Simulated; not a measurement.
Species: BrCl, net charge 0, triplet state. 
Geometry from a B3LYP-D3(BJ)/def2-TZVP optimisation:
```
Cl
Br 1 2.5547
```
Charge 0, spin multiplicity 3.

Basis-set convergence of Hartree-Fock and CCSD(T) correlation energies (hartree) with the program. Correlated levels leave the core frozen; radicals and triplets are spin-unrestricted; no spin-orbit term is included. Frozen are the shells of the preceding noble gas and the d and f shells that filled before the atom's block. No relativistic terms.

```tsv
basis	functions	E(HF)	E(corr, CCSD(T))
def2-SVP	50	-3031.38240	-0.26015
def2-TZVPP	90	-3031.85632	-0.37077
def2-QZVPP	159	___	___
```

### Question
Some entries are withheld; supply them.

### Answer

- def2-QZVPP, E(HF): -3031.91903
- def2-QZVPP, E(corr, CCSD(T)): -0.40743
